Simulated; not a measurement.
Np28+, configuration [Kr] 4d10 4f14 5s2 5p3. Method: scalar-relativistic Kohn-Sham, LB94 model potential, spin-polarised, spherical densities, finite nucleus; open shells are filled with parallel spins first (spin-orbit coupling, left out, can overturn this in heavy ions); Fermi nuclear charge, rms radius 5.7436 fm; computed with a radial shooting solver on a logarithmic mesh with Libxc functionals.

X-ray form factor f0, the Fourier transform of the density (f0(0) = 65):

sin(theta)/lambda (1/angstrom)  f0 (electrons)
0.05                                    64.872
0.1                                     64.491
0.15                                    63.866
0.2                                     63.009
0.25                                    61.939
0.3                                     60.678
0.4                                     57.681
0.5                                     54.231
0.6                                     50.539
0.8                                     43.124
1                                       36.419
1.25                                    29.562
1.5                                     24.359
2                                       17.813

Cost: the calculation behind this took 0.54 s of wall time on one thread (processor not recorded).
